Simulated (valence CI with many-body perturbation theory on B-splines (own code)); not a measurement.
Values are calculated unless marked as measured or tabulated.
Energy levels of Th¹⁹⁺

Method: configuration interaction combined with many-body perturbation theory (CI+MBPT): three valence electrons over a frozen Dirac-Fock core [Xe] 4f14, a basis of 9 s, 9 p, 10 d, 8 f, 5 g, 3 h, 1 i functions for each j, with the one-electron correlation potential Σ1 (screened to all orders), the two-electron term Σ2, the three-electron term Σ3, Breit, model QED; selected single and double excitations, second order for the rest (own B-spline code, finite nucleus).

No measured spectrum was set against this ion. As an estimate, terms of the open shell hold to 2 to 4 % of their energy, and close levels can change places. Only levels of the ground parity were solved; by the run's estimate the other parity begins above the list, which can be wrong where configurations are misplaced.

Levels 1 to 19 of 19, with energies above the lowest level, (5d3/2^3) J=3/2. "Leading %" is the weight of the configuration and term that name the level; weights of strongly mixed levels are sums over their largest components and can fall short. In the jj column 3d3/2^4 stands for four electrons in 3d with j = 3/2.

| No. | Configuration | Term | J | E (cm⁻¹) | Leading % | Second component | g | Leading jj |
| --- | --- | --- | --- | --- | --- | --- | --- | --- |
| 1 | 5d3 | 4F | 3/2 | 0.0 | 52 | 34 % 5d3 2D | 0.677 | 5d3/2^3 (96 %) |
| 2 | 5d3 | 4F | 5/2 | 56766 | 85 | 13 % 5d3 2D | 1.053 | 5d3/2^2 5d5/2 (98 %) |
| 3 | 5d3 | 4P | 3/2 | 67172 | 40 | 30 % 5d3 2P | 1.219 | 5d3/2^2 5d5/2 (97 %) |
| 4 | 5d3 | 2G | 7/2 | 72895 | 45 | 41 % 5d3 4F | 1.065 | 5d3/2^2 5d5/2 (93 %) |
| 5 | 5d3 | 2H | 9/2 | 74806 | 42 | 42 % 5d3 2G | 1.057 | 5d3/2^2 5d5/2 (98 %) |
| 6 | 5d3 | 4P | 1/2 | 75370 | 60 | 39 % 5d3 2P | 1.878 | 5d3/2^2 5d5/2 (99 %) |
| 7 | 5d3 | 4P | 5/2 | 108440 | 48 | 32 % 5d3 2D | 1.327 | 5d3/2^2 5d5/2 (87 %) |
| 8 | 5d3 | 4F | 7/2 | 129500 | 58 | 39 % 5d3 2G | 1.098 | 5d3/2 5d5/2^2 (96 %) |
| 9 | 5d3 | 4F | 9/2 | 136400 | 53 | 42 % 5d3 2H | 1.141 | 5d3/2 5d5/2^2 (95 %) |
| 10 | 5d3 | 4P | 3/2 | 143750 | 41 | 39 % 5d3 2D | 1.138 | 5d3/2 5d5/2^2 (99 %) |
| 11 | 5d3 | 2P | 1/2 | 148130 | 60 | 39 % 5d3 4P | 1.455 | 5d3/2 5d5/2^2 (99 %) |
| 12 | 5d3 | 2H | 11/2 | 152470 | 100 |  | 1.089 | 5d3/2 5d5/2^2 (100 %) |
| 13 | 5d3 | 2D | 5/2 | 152520 | 44 | 28 % 5d3 4P | 1.229 | 5d3/2 5d5/2^2 (87 %) |
| 14 | 5d3 | 2D | 5/2 | 163380 | 46 | 39 % 5d3 2F | 1.108 | 5d3/2 5d5/2^2 (96 %) |
| 15 | 5d3 | 2F | 7/2 | 166390 | 83 | 16 % 5d3 2G | 1.102 | 5d3/2 5d5/2^2 (97 %) |
| 16 | 5d3 | 2D | 3/2 | 194330 | 65 | 27 % 5d3 2P | 0.969 | 5d3/2 5d5/2^2 (84 %) |
| 17 | 5d3 | 2G | 9/2 | 208080 | 53 | 32 % 5d3 4F | 1.151 | 5d5/2^3 (97 %) |
| 18 | 5d3 | 2D | 3/2 | 231030 | 58 | 30 % 5d3 2P | 1.056 | 5d5/2^3 (85 %) |
| 19 | 5d3 | 2D | 5/2 | 247590 | 64 | 22 % 5d3 2F | 1.163 | 5d5/2^3 (93 %) |

The ionisation energy to 5d2 3F_2 of the next ion comes out as 452.7 eV (NIST: 451 ± 4 eV (theoretical)). All 19 levels together are meant to be complete up to 257490 cm⁻¹.

The calculation behind this needed 91 s on one thread of Arm Neoverse V1. The host was shared, so the time is rough.
